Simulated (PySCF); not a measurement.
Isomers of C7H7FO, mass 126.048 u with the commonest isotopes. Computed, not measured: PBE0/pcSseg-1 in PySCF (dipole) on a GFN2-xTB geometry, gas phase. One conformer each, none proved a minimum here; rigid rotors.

**Question.** Order these by radius of gyration √(Σ m r²/M), smallest first.
A. `[F:1][CH2:2][O:3][c:4]1[cH:5][cH:6][cH:7][cH:8][cH:9]1` with F1–C2–O3–C4 -74°, C2–O3–C4–C5 13°
B. `[OH:1][CH2:2][c:3]1[cH:4][cH:5][c:6]([F:7])[cH:8][cH:9]1` with H–O1–C2–C3 56°, O1–C2–C3–C4 92°
C. `[CH:1]#[C:2][C@@H:3]1[CH2:4][C:5](=[O:6])[C@@H:7]([F:8])[CH2:9]1` with C2–C3–C4–C5 -89°, C3–C4–C5–O6 170°, C4–C5–C7–F8 -136°, C5–C7–C9–C3 32°
D. `[CH3:1][O:2][c:3]1[cH:4][cH:5][c:6]([F:7])[cH:8][cH:9]1` with C1–O2–C3–C4 180°
E. `[CH3:1][O:2][c:3]1[cH:4][cH:5][cH:6][c:7]([F:8])[cH:9]1` with C1–O2–C3–C4 180°

**Answer.** C (2.053 Å), E (2.128 Å), A (2.156 Å), D (2.217 Å), B (2.239 Å).

**Question.** Order these by out-of-plane moment Σ m c² = (Ia + Ib − Ic)/2, smallest first.
A. `[OH:1][CH2:2][c:3]1[cH:4][cH:5][c:6]([F:7])[cH:8][cH:9]1` with H–O1–C2–C3 56°, O1–C2–C3–C4 92°
B. `[CH:1]#[C:2][C@@H:3]1[CH2:4][C:5](=[O:6])[C@@H:7]([F:8])[CH2:9]1` with C2–C3–C4–C5 -89°, C3–C4–C5–O6 170°, C4–C5–C7–F8 -136°, C5–C7–C9–C3 32°
C. `[OH:1][CH2:2][c:3]1[cH:4][cH:5][cH:6][cH:7][c:8]1[F:9]` with H–O1–C2–C3 61°, O1–C2–C3–C4 21°
D. `[F:1][CH2:2][O:3][c:4]1[cH:5][cH:6][cH:7][cH:8][cH:9]1` with F1–C2–O3–C4 -74°, C2–O3–C4–C5 13° (PhOCH2F)
E. `[CH3:1][O:2][c:3]1[cH:4][cH:5][cH:6][cH:7][c:8]1[F:9]` with C1–O2–C3–C4 1°

**Answer.** E (1.61 u·Å²), C (4.38 u·Å²), D (10.68 u·Å²), A (19.72 u·Å²), B (59.09 u·Å²).

**Question.** Order these by rotational constant A, smallest first.
A. `[CH3:1][O:2][c:3]1[cH:4][cH:5][cH:6][c:7]([F:8])[cH:9]1` with C1–O2–C3–C4 180°
B. `[CH3:1][O:2][c:3]1[cH:4][cH:5][cH:6][cH:7][c:8]1[F:9]` with C1–O2–C3–C4 1°
C. `[F:1][CH2:2][O:3][c:4]1[cH:5][cH:6][cH:7][cH:8][cH:9]1` with F1–C2–O3–C4 -74°, C2–O3–C4–C5 13°
D. `[OH:1][CH2:2][c:3]1[cH:4][cH:5][cH:6][cH:7][c:8]1[F:9]` with H–O1–C2–C3 61°, O1–C2–C3–C4 21°
E. `[CH2:1]=[C:2]([CH3:3])[c:4]1[cH:5][cH:6][c:7]([F:8])[o:9]1` with C1–C2–C4–C5 180°
F. `[CH3:1][O:2][c:3]1[cH:4][cH:5][c:6]([F:7])[cH:8][cH:9]1` with C1–O2–C3–C4 180°
G. `[F:1][c:2]1[cH:3][cH:4][c:5]([CH:6]2[CH2:7][CH2:8]2)[o:9]1` with C4–C5–C6–C7 145°
H. `[OH:1][CH2:2][c:3]1[cH:4][cH:5][c:6]([F:7])[cH:8][cH:9]1` with H–O1–C2–C3 56°, O1–C2–C3–C4 92°
I. `[CH:1]#[C:2][C@@H:3]1[CH2:4][C:5](=[O:6])[C@@H:7]([F:8])[CH2:9]1` with C2–C3–C4–C5 -89°, C3–C4–C5–O6 170°, C4–C5–C7–F8 -136°, C5–C7–C9–C3 32°

**Answer.** D (2473 MHz), B (2541 MHz), I (2630 MHz), A (2850 MHz), G (3805 MHz), E (3944 MHz), C (4117 MHz), H (4596 MHz), F (4959 MHz).

| SMILES | point group | Ia (u·Å²) | Ib (u·Å²) | Ic (u·Å²) | κ | μa (D) | μb (D) | μc (D) |
| --- | --- | --- | --- | --- | --- | --- | --- | --- |
| FCOc1ccccc1 | C1 | 122.75 | 473.78 | 575.18 | -0.88 | 0.47 | 0.08 | 1.50 |
| OCc1ccc(F)cc1 | – | 109.97 | 541.56 | 612.08 | -0.94 | 0.28 | 0.92 | 0.66 |
| C#C[C@@H]1CC(=O)[C@@H](F)C1 | C1 | 192.17 | 398.02 | 472.01 | -0.74 | 3.23 | 0.99 | 1.41 |
| COc1ccccc1F | Cs | 198.86 | 323.45 | 519.09 | -0.25 | 0.51 | 2.57 | 0.02 |
| COc1cccc(F)c1 | Cs | 177.34 | 395.00 | 569.13 | -0.60 | 1.49 | 0.21 | 0.01 |
| C=C(C)c1ccc(F)o1 | Cs | 128.13 | 462.75 | 587.75 | -0.85 | 1.16 | 1.60 | 0.00 |
| Fc1ccc(C2CC2)o1 | Cs | 132.83 | 456.03 | 549.38 | -0.87 | 1.42 | 1.36 | 0.00 |
| OCc1ccccc1F | C1 | 204.33 | 339.55 | 535.12 | -0.29 | 1.21 | 0.79 | 0.96 |
| COc1ccc(F)cc1 | Cs | 101.92 | 519.04 | 617.74 | -0.92 | 2.33 | 1.00 | 0.01 |

Cost: 9 timed runs behind this (PBE0/pcSseg-1 NMR shielding; inputs of 16 atoms) needed 19 to 78 s of wall time each (median 29 s), on one thread (processor not recorded).
